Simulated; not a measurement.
Input file for C$_{2}$H$_{6}$BFOSi (`BC(=C)O[SiH2]F`):

```yaml
crystal:
  periodic: [false, false, false]
  atoms:
    - {symbol: B, position_ang: [-0.166214, -1.463516, 0.466126]}
    - {symbol: C, position_ang: [0.578382, -0.120557, 0.505739]}
    - {symbol: C, position_ang: [1.651058, 0.030256, 1.298308]}
    - {symbol: O, position_ang: [0.180989, 0.948375, -0.251251]}
    - {symbol: Si, position_ang: [-1.090285, 1.004022, -1.285935]}
    - {symbol: F, position_ang: [-1.061483, 2.480560, -1.871766]}
    - {symbol: H, position_ang: [-1.126373, -1.612462, -0.236565]}
    - {symbol: H, position_ang: [0.219586, -2.364854, 1.144266]}
    - {symbol: H, position_ang: [2.200421, 0.964628, 1.351277]}
    - {symbol: H, position_ang: [1.981384, -0.801800, 1.904128]}
    - {symbol: H, position_ang: [-0.915140, 0.061846, -2.412483]}
    - {symbol: H, position_ang: [-2.375323, 0.818302, -0.577643]}
basis:
  gaussian: {orbitals: def2-TZVPP}
correlation: {method: ccsd_t}
```

```sh
$ dft run in.yaml --threads 4 --pin off --events-out ev --progress --plain --max-ram 10444MiB
```

The program prints (abridged):

```
Functional definition: HF
  name "HF"
  cite "Fock, Z. Phys. 61, 126 (1930) doi:10.1007/BF01340294"
  parent pbe
  exchange = exact_x
  correlation = 0
1688 factors; integrals over basis functions are off by at most 9.3e-4 eV
mean field evaluation 1: about -15433.8221 eV, gradient 4.3e1 eV
mean field evaluation 2: about -15434.1405 eV, gradient 4.3e1 eV
mean field evaluation 4: about -15438.2716 eV, gradient 4.6e0 eV
mean field evaluation 8: about -15438.3475 eV, gradient 3.3e-1 eV
mean field -15438.34785262 eV, -567.3488190959 hartree, gradient 2.6e-6 eV, S^2 0.000000; 0 other end points of the search recorded, 0 dependent functions left out; unrestricted orbitals would lower it
10 core orbitals not correlated: weight in the atoms' cores, before any rotation towards them, 1.000 or more for the frozen orbitals, at most 0.000 for the correlated occupied ones
reference -15438.34785262 eV, -567.3488190959 hartree; 17, 17 occupied and 254, 254 virtual orbitals, 1688 factors
second order -27.71213435 eV of doubles, -0.00000000 eV of singles
cycle   1  -28.01272017 eV  change   -3.0e-1 eV  update   1.2e-1
cycle   2  -28.70131810 eV  change   -6.9e-1 eV  update   3.6e-2
cycle   3  -28.87052215 eV  change   -1.7e-1 eV  update   1.8e-2
cycle   4  -28.85439183 eV  change    1.6e-2 eV  update   4.2e-3
cycle   5  -28.85194101 eV  change    2.5e-3 eV  update   2.0e-3
cycle   6  -28.85340569 eV  change   -1.5e-3 eV  update   5.6e-4
cycle   7  -28.85326277 eV  change    1.4e-4 eV  update   2.6e-4
cycle   8  -28.85313595 eV  change    1.3e-4 eV  update   1.0e-4
cycle   9  -28.85316253 eV  change   -2.7e-5 eV  update   4.9e-5
cycle  10  -28.85318119 eV  change   -1.9e-5 eV  update   1.9e-5
perturbative correction -1.10193394 eV, -0.0404953253 hartree
Total energy: -15468.30296776 eV, -568.4496492727 hartree
```

Run time 3.8 min (4 threads of an Arm Neoverse V2 on a shared host); peak host memory 8.4 GiB.

MP2 recovers 92.5 % of the CCSD(T) correlation energy and the triples give 3.7 %; T1 = 0.0124.
